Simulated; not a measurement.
Reactions of AlH₆NOSi, SMILES `[NH2][Al]([OH])[SiH3]`.

Gas-phase electronic energies from the program, PBE0-D4/def2-TZVP geometries. CBS: MP2 limit from def2 TZ/QZ plus the TZ coupled-cluster correction, frozen cores. This one scheme is used for every species. DFT in def2-TZVPP. B3LYP here is the variant with VWN-RPA as its local correlation; programs differ in this. Elements past krypton have def2 core potentials. For Br, In, Sn outer-core shells are correlated without core-valence functions, which leaves a few kJ/mol of doubt a bond. Scalar relativity is left out up to krypton. One conformer a species, not always the lowest.

```
                                                                                             reaction  B3LYP-D4 (eV)  B2PLYP (eV)  CCSD(T)/CBS(def2) (eV)
                                       `[NH2][Al]([OH])[SiH3]` + `SS` → `[SiH3]SS` + `[NH2][AlH][OH]`          -0.49        -0.51                   -0.51
                `[NH2][Al]([OH])[SiH3]` + `C=CSC[SiH3]` → `[NH2][Al]([OH])[CH2][SiH3]` + `C=CS[SiH3]`          -1.08        -1.13                   -1.13
            `[NH2][Al]([OH])[SiH3]` + `C=C[Si](O)(Cl)OC` → `C[O][Al]([OH])[SiH3]` + `C=C[Si](N)(O)Cl`           0.07         0.06                    0.09
                       `[NH2][Al]([OH])[SiH3]` + `CN[SiH2]F` → `CN([SiH3])[SiH2]F` + `[NH2][AlH][OH]`          -0.42        -0.43                   -0.44
              `[NH2][Al]([OH])[SiH3]` + `C[CH2][InH][F]` → `C[CH2][Al]([NH2])[OH]` + `[F][InH][SiH3]`          -0.38        -0.37                   -0.32
                     `[NH2][Al]([OH])[SiH3]` + `C[CH](C)[SnH3]` → `[OH][Al]([SiH3])[SnH3]` + `CC(C)N`           0.83         0.86                    0.88
`[NH2][Al]([OH])[SiH3]` + `C[O][In]([NH2])[SH]` → `[NH2][In]([SH])[O][SiH3]` + `[CH3][Al]([NH2])[OH]`          -2.03        -2.12                   -2.13
                                 `[NH2][Al]([OH])[SiH3]` + `N=CS` → `[SiH3]/N=C\S` + `[NH2][AlH][OH]`          -0.36        -0.35                   -0.30
            `[NH2][Al]([OH])[SiH3]` + `N[Si](F)(Cl)Br` → `[NH2][Al]([OH])[Br]` + `N[Si](F)([SiH3])Cl`          -0.56        -0.56                   -0.54
     `[NH2][Al]([OH])[SiH3]` + `CO[SiH](F)S[SiH2]Cl` → `C[O][Al]([NH2])[SiH3]` + `O[SiH](F)S[SiH2]Cl`           0.03         0.03                    0.05
```

Largest T1 diagnostic: 0.016, for `[F][InH][SiH3]`.

Wall-clock times of runs on species here (4 to 14 atoms): PBE0-D4/def2-TZVPP single point (29 runs), 0.65 to 15 s each on 2 to 4 threads, plus one NVIDIA H100 GPU for 4 of the runs; B3LYP-D4/def2-TZVPP single point (29 runs), 0.85 to 21 s each on 2 to 4 threads, plus one NVIDIA H100 GPU for 4 of the runs; CCSD(T)/def2-TZVPP single point (29 runs), 2.1 s to 6.9 min each on 2 to 4 threads, plus one NVIDIA H100 GPU for 6 of the runs; PBE0-D4/def2-TZVP vibrational analysis (19 runs), 11 s to 6.7 min each on 2 to 4 threads. They ran on various AMD EPYC, Arm Neoverse and Intel Xeon processors (where recorded). Some hosts and some GPUs were shared, and the program was a development build.
